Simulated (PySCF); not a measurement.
Species: Ga(TeMe2)F3, C₂H₆F₃GaTe.
Geometry (PBE0-D3(BJ)/def2-SVP, Å), atoms numbered from 1 in this order:
```
atom  x, y, z in Å
Ga1    0.4573    0.8096   -1.7864
Te2    0.7051    0.7933    0.8956
C3     1.0897   -1.3186    0.9100
C4    -1.4342    0.5932    0.9398
H5     0.5518   -1.7354    0.0489
H6     0.7456   -1.7391    1.8625
H7     2.1725   -1.4593    0.7980
H8    -1.6850   -0.2184    0.2451
H9    -1.7666    0.3863    1.9636
H10   -1.8432    1.5408    0.5666
F11    2.0308    0.8990   -2.5522
F12   -0.6437    2.1674   -1.9956
F13   -0.3494   -0.7708   -1.8735
```

Computed, not measured: TDDFT PBE0/def2-SVPD, vertical, gas phase, core orbitals frozen in the response, def2 core potentials past Kr in PySCF 2.14.0, density-fitted response routines. Spin–orbit coupling is left out.

Frontier orbitals with the atoms that hold most of them (Löwdin shares over 4%, at most four atoms; ? is withheld):

| orbital | ε (eV) | atoms |
| --- | --- | --- |
| HOMO-3 | -10.49 | F12 30%, F11 23%, Te2 12%, C3 11% |
| HOMO-2 | -10.42 | F12 39%, F11 32%, F13 24% |
| HOMO-1 | -9.66 | ? |
| HOMO | -8.20 | ? |
| LUMO | -1.67 | Te2 57%, C4 14%, C3 14%, Ga1 4% |
| LUMO+1 | -1.25 | Te2 46%, Ga1 16%, C3 8%, C4 8% |
| LUMO+2 | -0.58 | Te2 39%, Ga1 22%, C3 10%, C4 10% |

**Question.** Which atoms hold the HOMO-1, and with what shares?

**Answer.** Te2 (bonded to 2 C and Ga) 49%; C3 (bonded to Te and 3 H) 16%; C4 (bonded to Te and 3 H) 15%. By element: tellurium 49%, carbon 31%.

**Question.** Give the leading atoms of the HOMO.

**Answer.** Te2 (bonded to 2 C and Ga) 56%; Ga1 (bonded to 3 F and Te) 11%; C3 (bonded to Te and 3 H) 6%; C4 (bonded to Te and 3 H) 6%. By element: tellurium 56%, carbon 12%, gallium 11%.

**Question.** The HOMO–LUMO gap is 6.53 eV. Where does the response calculation put the lowest singlet, and from which orbitals?

**Answer.** S1 is at 5.14 eV (f = 0.0017), 1.39 eV below the gap, made of HOMO→LUMO (99%). Without the coupling terms of the response equations the lowest excitation would equal the gap.

**Question.** Give energy, strength and leading configuration of S1, S2, S4, S5 and S7, and follow the Löwdin shares of the leading atoms from the occupied to the empty orbital.

**Answer.** 
- S1 (5.14 eV, f 0.0017), HOMO→LUMO (99%): Te2 56% → 57%, Ga1 11% → 4%, C4 6% → 14%
- S2 (6.07 eV, f 0.107), HOMO→LUMO+1 (89%): Te2 56% → 46%, Ga1 11% → 16%
- S4 (6.97 eV, f 0.091), HOMO-1→LUMO (86%): Te2 49% → 57%, C3 16% → 14%, C4 15% → 14%
- S5 (7.24 eV, f 0.020), HOMO-1→LUMO+1 (83%): Te2 49% → 46%, C3 16% → 8%, Ga1 at most 4% → 16%
- S7 (7.77 eV, f 0.0004), HOMO-2→LUMO (82%): F12 39% → at most 5%, F11 32% → at most 5%, Te2 at most 4% → 57%, C4 at most 4% → 14%

Löwdin shares depend on the basis, the more so with diffuse functions.

Timing: the TDDFT PBE0/def2-SVPD run behind this (13 atoms in its input) needed 6 min on one thread of Intel Xeon at 2.5 GHz, with a peak memory of 1.2 GiB. The host was shared, so the time is rough.
